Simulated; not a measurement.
**Worked example: the barrier**

An elementary step of CH6ClNSi, singlet (CH₆ClNSi ([CH3][SiH]([NH2])[Cl]) → SiNH₂Cl ([NH][SiH][Cl]) + CH₄; bonds formed: C2–H4; bonds broken: Si1–C2, N3–H4). “Start” is the structure reached by relaxing down from the saddle towards the reactants; PBE0-D4/def2-TZVP structures. The saddle:

Si1  (-0.803, -0.361, -0.382)
C2  (1.136, 0.410, -0.052)
N3  (-1.293, 0.167, 1.059)
H4  (0.155, 0.478, 0.767)
H5  (-1.014, 0.262, -1.711)
Cl6  (-0.580, -2.360, -0.847)
H7  (1.230, 1.322, -0.637)
H8  (1.505, -0.451, -0.619)
H9  (1.798, 0.453, 0.821)
H10  (-2.135, 0.080, 1.600)
(Å)

Basis: def2-TZVPP and def2-QZVPP; cores frozen in the correlated methods.

Energies in eV:

| quantity | saddle | start |
| --- | --- | --- |
| Hartree–Fock, triple zeta (X = 3) | -22973.31470 | -22977.68008 |
| Hartree–Fock, quadruple zeta (X = 4) | -22974.06017 | -22978.41189 |
| MP2 correlation, X = 3 | -20.01108 | -19.23051 |
| MP2 correlation, X = 4 | -21.56024 | -20.76819 |
| CCSD(T) correlation, X = 3 | -22.02231 | -21.33148 |

(1) Work out the barrier at the basis limit: extrapolate Hartree–Fock as E(X) = E∞ + A exp(−7.88 √X) and the MP2 correlation as E(X) = E∞ + B X^−2.97 (the exponents that Neese and Valeev fitted for def2-TZVPP and QZVPP), then add CCSD(T) − MP2 in triple zeta.

The T1 diagnostic stays at or below 0.016.

Answers

(1) Each step is linear, so take the differences first (saddle − start): Hartree–Fock 4.36538 (X = 3) and 4.35172 (X = 4); MP2 correlation -0.78057 and -0.79205; CCSD(T) correlation -0.69083.
Two points give E∞ = E(4) + w [E(4) − E(3)], with w = 1/(exp(7.88 (2 − √3)) − 1) = 0.1377 for Hartree–Fock and w = 1/((4/3)^2.97 − 1) = 0.7407 for the correlation.
Hartree–Fock: 4.35172 + 0.1377 × (-0.01366) = 4.3498 eV.
MP2 correlation: -0.79205 + 0.7407 × (-0.01148) = -0.8006 eV.
CCSD(T) − MP2: -0.69083 − (-0.78057) = 0.0897 eV.
Sum: 4.3498 + (-0.8006) + 0.0897 = 3.6389 eV, or 83.91 kcal/mol. Plain CCSD(T) in triple zeta gives 3.6745 eV, so the larger basis shifts the result by -0.0356 eV.

Labels in which every atom is bracketed show which atoms are joined, not bond orders.

For scale, one of the runs: CCSD(T)/def2-TZVPP, 230 basis functions, launched by `dft run in.yaml --threads 4 --pin off --events-out ev --progress --plain --max-ram 9574MiB`. Hardware: 4 CPU threads of an Arm Neoverse V1, shared host. Wall time 89 s; peak host memory 3.7 GiB.
